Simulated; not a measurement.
Program: an electronic-structure code.

input.yaml

```yaml
crystal:
  periodic: [false, false, false]
  atoms:
    - { symbol: Ga, position_ang: [0.011396, -0.024749, -0.029788] }
    - { symbol: O, position_ang: [-0.069271, -0.120432, 1.72569] }
    - { symbol: H, position_ang: [-0.901725, -0.166947, 2.168723] }
    - { symbol: H, position_ang: [1.356479, 0.052628, -0.788315] }
    - { symbol: Cl, position_ang: [-1.88658, -0.021899, -1.064211] }
basis:
  gaussian: { orbitals: def2-SVP }
hamiltonian:
  xc: hf
md:
  timestep: 0.5
  n_steps: 25
  ensemble: nvt_langevin
  temperature: 100000.0
  initial_velocities: maxwell_boltzmann
  seed: 567669
  friction: 0.005
```

Launched with:

```bash
$ dft run input.yaml --threads 2 --pin off --max-ram 3072MiB --backend cpu --events-out ev --progress --plain --runs-dir out
```

Problem. What happens when this is run, and what is wrong with the input?

Solution. The starting temperature is far beyond what bonds survive. The program accepted the input, but its numbers aren't properties of this system. All steps were run.

```
md step     0: t =     0.00 fs  T = 80000.0 K  F+E_penalty+E_count = -66896.72240198 eV  E_kin = 51.704000 eV  (28 SCF iters)
md step     1: t =     0.50 fs  T = 73245.2 K  F+E_penalty+E_count = -66895.92913978 eV  E_kin = 47.338369 eV  (29 SCF iters)
md step     2: t =     1.00 fs  T = 82736.8 K  F+E_penalty+E_count = -66895.48092330 eV  E_kin = 53.472798 eV  (29 SCF iters)
md step     3: t =     1.50 fs  T = 81108.2 K  F+E_penalty+E_count = -66895.68667865 eV  E_kin = 52.420200 eV  (32 SCF iters)
md step     4: t =     2.00 fs  T = 87605.8 K  F+E_penalty+E_count = -66894.66659076 eV  E_kin = 56.619650 eV  (32 SCF iters)
md step     5: t =     2.50 fs  T = 79953.5 K  F+E_penalty+E_count = -66892.76288570 eV  E_kin = 51.673963 eV  (36 SCF iters)
md step     6: t =     3.00 fs  T = 78980.5 K  F+E_penalty+E_count = -66890.64351556 eV  E_kin = 51.045081 eV  (39 SCF iters)
md step     7: t =     3.50 fs  T = 71933.5 K  F+E_penalty+E_count = -66888.67918580 eV  E_kin = 46.490599 eV  (43 SCF iters)
md step     8: t =     4.00 fs  T = 67905.1 K  F+E_penalty+E_count = -66886.95761471 eV  E_kin = 43.887085 eV  (45 SCF iters)
md step     9: t =     4.50 fs  T = 71697.2 K  F+E_penalty+E_count = -66885.42092907 eV  E_kin = 46.337913 eV  (48 SCF iters)
md step    10: t =     5.00 fs  T = 69110.6 K  F+E_penalty+E_count = -66884.20813782 eV  E_kin = 44.666197 eV  (62 SCF iters)
md step    11: t =     5.50 fs  T = 72789.8 K  F+E_penalty+E_count = -66883.43534057 eV  E_kin = 47.044040 eV  (91 SCF iters)
md step    12: t =     6.00 fs  T = 70329.5 K  F+E_penalty+E_count = -66883.00420029 eV  E_kin = 45.453961 eV  (197 SCF iters)
md step    13: t =     6.50 fs  T = 70189.6 K  F+E_penalty+E_count = -66882.41247195 eV  E_kin = 45.363538 eV  (149 SCF iters)
md step    14: t =     7.00 fs  T = 68149.7 K  F+E_penalty+E_count = -66881.29009564 eV  E_kin = 44.045161 eV  (111 SCF iters)
md step    15: t =     7.50 fs  T = 61695.2 K  F+E_penalty+E_count = -66880.45804817 eV  E_kin = 39.873599 eV  (107 SCF iters)
md step    16: t =     8.00 fs  T = 67867.4 K  F+E_penalty+E_count = -66880.89200491 eV  E_kin = 43.862690 eV  (103 SCF iters)
md step    17: t =     8.50 fs  T = 70617.4 K  F+E_penalty+E_count = -66882.10542511 eV  E_kin = 45.640013 eV  (103 SCF iters)
md step    18: t =     9.00 fs  T = 74560.0 K  F+E_penalty+E_count = -66883.00652011 eV  E_kin = 48.188127 eV  (154 SCF iters)
md step    19: t =     9.50 fs  T = 73450.5 K  F+E_penalty+E_count = -66883.06357778 eV  E_kin = 47.471029 eV  (113 SCF iters)
md step    20: t =    10.00 fs  T = 72585.1 K  F+E_penalty+E_count = -66882.49813891 eV  E_kin = 46.911756 eV  (146 SCF iters)
md step    21: t =    10.50 fs  T = 74328.5 K  F+E_penalty+E_count = -66881.69211931 eV  E_kin = 48.038494 eV  (155 SCF iters)
md step    22: t =    11.00 fs  T = 74247.0 K  F+E_penalty+E_count = -66880.94354843 eV  E_kin = 47.985808 eV  (185 SCF iters)
md step    23: t =    11.50 fs  T = 70435.7 K  F+E_penalty+E_count = -66880.53262616 eV  E_kin = 45.522595 eV  (196 SCF iters)
md step    24: t =    12.00 fs  T = 70801.3 K  F+E_penalty+E_count = -66880.29371061 eV  E_kin = 45.758874 eV  (111 SCF iters)
md step    25: t =    12.50 fs  T = 75222.2 K  F+E_penalty+E_count = -66880.08995598 eV  E_kin = 48.616110 eV  (461 SCF iters)
Total energy: -66880.08995598 eV, -2457.7979729292 hartree
Atom 0 at    -0.156986    -0.402307     0.137717 Å, force    -2.120321    -0.516122     1.910199 eV/Å
Atom 1 at    -1.675032    -0.816186     1.479466 Å, force     1.946287     0.097967    -1.048520 eV/Å
Atom 2 at     2.107681    -2.010892     4.330481 Å, force    -0.053159     0.046265    -0.148932 eV/Å
Atom 3 at    -0.926808     0.219537    -3.555426 Å, force    -0.059582     0.095554     0.480295 eV/Å
Atom 4 at    -1.246307     0.778374    -1.342040 Å, force     0.286774     0.276336    -1.193042 eV/Å
Dipole moment:     0.241823     0.260310    -1.017837 e Å
```

Time and hardware: the run behind this (5 atoms in its input) took 27 s on 2 threads of Arm Neoverse V1, with a peak memory of 0.15 GiB. The host was shared with other jobs. The program was a development build.
